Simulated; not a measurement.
`CC(C)[AsH][SiH3]`. Charge 0, multiplicity 1.

```csv
atom,x (Å),y (Å),z (Å)
C1,-1.1548,-0.1809,-0.7567
C2,-0.5030,-0.2954,0.6076
C3,-0.8205,-1.6267,1.2713
As4,1.4812,-0.0605,0.6214
Si5,1.6632,1.9132,-0.6621
H6,-2.2357,-0.3425,-0.6775
H7,-0.7572,-0.9324,-1.4445
H8,-1.0002,0.7990,-1.2121
H9,-0.8607,0.5157,1.2514
H10,-0.3800,-1.7027,2.2677
H11,-1.9033,-1.7564,1.3689
H12,-0.4430,-2.4622,0.6742
H13,1.7566,-0.9664,-0.5753
H14,1.1183,1.8214,-2.0434
H15,0.9378,2.9961,0.0576
H16,3.1013,2.2807,-0.7484
```

(1) List the harmonic frequencies (cm⁻¹, unscaled) at PBE0-D4/def2-TZVP. (Estimate.)

(2) Is this a minimum?

(3) Give the ideal-gas thermochemistry at 298.15 K and 1 bar (rigid rotor, harmonic oscillator; point group C1, symmetry number 1).

(4) And at 400, 500, 600, 800 and 1000 K?

(5) Rotational constants (cm⁻¹)?

Answers

(1) The calculation gave: 30, 71, 147, 235, 242, 269, 291, 363, 383, 446, 519, 556, 682, 741, 883, 909, 928, 935, 949, 975, 1052, 1138, 1184, 1252, 1336, 1396, 1414, 1472, 1480, 1493, 1493, 2185, 2209, 2220, 2226, 3030, 3035, 3049, 3097, 3102, 3123, 3126.

(2) Yes, all 42 modes are real.

(3) Zero-point energy 333.0 kJ/mol; H(298) − E = 359.1 kJ/mol; entropy 394.4 J/(mol·K), of which translation 171.4, rotation 117.9, vibration 105.1; G(298) − E = 241.5 kJ/mol. Modes under 100 cm⁻¹ are hindered rotations or soft bends, so the harmonic entropy is rough.

(4) 
```csv
T (K),H − E (kJ/mol),S (J/mol/K),G − E (kJ/mol)
400,375.1,440.3,199.0
500,393.7,481.7,152.9
600,414.9,520.3,102.7
800,463.3,589.6,-8.4
1000,518.0,650.6,-132.6
```

(5) 0.1217, 0.05451, 0.04048.

Wall-clock times of runs on this molecule (16 atoms): PBE0-D4/def2-TZVP relaxation, 94 s; PBE0-D4/def2-TZVP vibrational analysis, 4.4 min. They ran on 4 threads of Intel Xeon 6975P-C. The hosts were shared, and the program was a development build.
